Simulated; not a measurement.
All-electron atom: Am II in [Hg] 5f7 6p5.5 7s1 6f0.5 (fractional occupations, a model configuration).

All-electron calculation, Dirac Kohn-Sham, PBE, spin-unpolarised, spherical densities, finite nucleus; open shells fill j = l - 1/2 first; Fermi nuclear charge, rms radius 5.9048 fm. Program: a radial shooting solver on a logarithmic mesh with Libxc functionals.

Energy parts (hartree):
| part | energy |
|---|---|
| total | -30495.4456 |
| kinetic | 37959.0409 |
| electron-nucleus | -79243.6373 |
| Hartree | 11297.0419 |
| exchange-correlation | -507.8911 |

Orbitals (lengths in bohr, moments of r in powers of bohr; r(90%) holds 90 % of the orbital's charge):
| orbital | occ. | eigenvalue (hartree) | <r^4> | r(90%) |
|---|---|---|---|---|
| 1s1/2 | 2 | -4596.852 | 1.653e-07 | 0.0242 |
| 2s1/2 | 2 | -869.4083 | 0.00002204 | 0.0853 |
| 2p1/2 | 2 | -840.3555 | 0.00001244 | 0.0737 |
| 2p3/2 | 4 | -675.1990 | 0.00002483 | 0.0878 |
| 3s1/2 | 2 | -221.9494 | 0.0007824 | 0.207 |
| 3p1/2 | 2 | -208.4693 | 0.0006580 | 0.199 |
| 3p3/2 | 4 | -170.0959 | 0.001088 | 0.226 |
| 3d3/2 | 4 | -148.5867 | 0.0006824 | 0.201 |
| 3d5/2 | 6 | -140.9415 | 0.0007864 | 0.209 |
| 4s1/2 | 2 | -57.81924 | 0.01561 | 0.435 |
| 4p1/2 | 2 | -51.63485 | 0.01574 | 0.437 |
| 4p3/2 | 4 | -41.46897 | 0.02472 | 0.489 |
| 4d3/2 | 4 | -31.58968 | 0.02545 | 0.495 |
| 4d5/2 | 6 | -29.73932 | 0.02877 | 0.510 |
| 4f5/2 | 6 | -16.73612 | 0.02900 | 0.512 |
| 4f7/2 | 8 | -16.24068 | 0.03076 | 0.519 |
| 5s1/2 | 2 | -13.23159 | 0.2711 | 0.885 |
| 5p1/2 | 2 | -10.76416 | 0.3205 | 0.924 |
| 5p3/2 | 4 | -8.26843 | 0.5098 | 1.04 |
| 5d3/2 | 4 | -4.64048 | 0.8385 | 1.18 |
| 5d5/2 | 6 | -4.26934 | 0.9638 | 1.22 |
| 5f5/2 | 6 | -0.47014 | 10.27 | 2.12 |
| 5f7/2 | 1 | -0.42707 | 12.30 | 2.21 |
| 6s1/2 | 2 | -2.21658 | 6.684 | 1.97 |
| 6p1/2 | 2 | -1.49980 | 10.90 | 2.23 |
| 6p3/2 | 3.5 | -1.10554 | 20.07 | 2.61 |
| 6f5/2 | 0.5 | -0.07584 | 16910 | 14.2 |
| 6f7/2 | 0 | -0.07562 | 17160 | 14.2 |
| 7s1/2 | 1 | -0.40590 | 289.8 | 5.09 |

The highest occupied level is 6f5/2 at -2.064 eV. Summed over all electrons, <r^2> = 121.6 bohr^2, which gives a Langevin (diamagnetic) susceptibility term of -96.3 x 10^-6 cm^3/mol.

Cost: the calculation behind this took 0.33 s of wall time on one thread (processor not recorded).
